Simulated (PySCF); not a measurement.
# NMR parameters of BMe2(dmp)

BMe2(dmp), C7H18BN, point group C1.

Bonds: B1-C2, B1-C6, B1-C10, B1-N13, C10-C11, C11-C12, C12-N13, N13-C14, N13-C15. C2 carries H3, H4, H5; C6 carries H7, H8, H9; C10 carries H16, H17; C11 carries H18, H19; C12 carries H20, H21; C14 carries H22, H23, H24; C15 carries H25, H26, H27.

GIAO calculations in PySCF 2.14 on the PBE0-D3(BJ)/def2-SVP structure: isolated species, non-relativistic, equivalent atoms averaged; basis pcSseg-1.

Q: Give the isotropic shieldings (ppm) with KT2, PBE0.

A: 
```tsv
atoms	environment	KT2	PBE0
N13	nitrogen bonded to 3 C, B	187.5	195.0
C12	carbon bonded to C, N, 2 H	118.2	120.5
C14/C15	carbon bonded to N, 3 H	137.0	138.5
C11	carbon bonded to 2 C, 2 H	158.9	161.2
C10	carbon bonded to C, B, 2 H	164.2	166.7
C2/C6	carbon bonded to B, 3 H	174.9	175.7
B1	boron bonded to 3 C, N	101.1	101.9
H20/H21	hydrogen on a carbon bonded to C, N	28.59	28.82
H22/H23/H24/H25/H26/H27	hydrogen on a carbon bonded to N	28.98	29.15
H18/H19	hydrogen on a carbon bonded to 2 C	29.46	29.65
H16/H17	hydrogen on a carbon bonded to C, B	30.50	30.69
H3/H4/H5/H7/H8/H9	hydrogen on a carbon bonded to B	31.42	31.54
HOMO–LUMO gap (eV)	–	5.91	8.07
```

Q: And the chemical shifts, against references computed in the same way?

A: 
```json
{"atoms": "N13", "nucleus, reference": "15N, NH3", "KT2": "76.8", "PBE0": "70.6"}
{"atoms": "C12", "nucleus, reference": "13C, TMS", "KT2": "65.0", "PBE0": "63.9"}
{"atoms": "C14/C15", "nucleus, reference": "13C, TMS", "KT2": "46.2", "PBE0": "45.9"}
{"atoms": "C11", "nucleus, reference": "13C, TMS", "KT2": "24.3", "PBE0": "23.2"}
{"atoms": "C10", "nucleus, reference": "13C, TMS", "KT2": "19.0", "PBE0": "17.7"}
{"atoms": "C2/C6", "nucleus, reference": "13C, TMS", "KT2": "8.3", "PBE0": "8.7"}
{"atoms": "B1", "nucleus, reference": "11B, BF3·OEt2", "KT2": "-1.2", "PBE0": "-1.2"}
{"atoms": "H20/H21", "nucleus, reference": "1H, TMS", "KT2": "2.59", "PBE0": "2.44"}
{"atoms": "H22/H23/H24/H25/H26/H27", "nucleus, reference": "1H, TMS", "KT2": "2.20", "PBE0": "2.12"}
{"atoms": "H18/H19", "nucleus, reference": "1H, TMS", "KT2": "1.72", "PBE0": "1.62"}
{"atoms": "H16/H17", "nucleus, reference": "1H, TMS", "KT2": "0.68", "PBE0": "0.57"}
{"atoms": "H3/H4/H5/H7/H8/H9", "nucleus, reference": "1H, TMS", "KT2": "-0.24", "PBE0": "-0.27"}
```

Q: Which part of the shielding of N13 depends on the functional?

A: Diamagnetic: KT2 324, PBE0 324 ppm; paramagnetic: KT2 -136, PBE0 -129 ppm. The diamagnetic part, set mainly by inner electrons, hardly moves; the paramagnetic part goes with low-lying magnetically allowed excitations and carries the spread.

Experimental scales use liquid or dissolved standards, which lie at an offset from isolated NH3 (liquid NH3: subtract about 20 ppm).

Wall-clock times with 27 atoms in the input: PBE0/pcSseg-1 NMR shielding, 87 s; KT2/pcSseg-1 NMR shielding, 93 s. They ran on one thread of Arm Neoverse V1. Each time covers all that its run computed. The hosts were shared, so the times are rough.
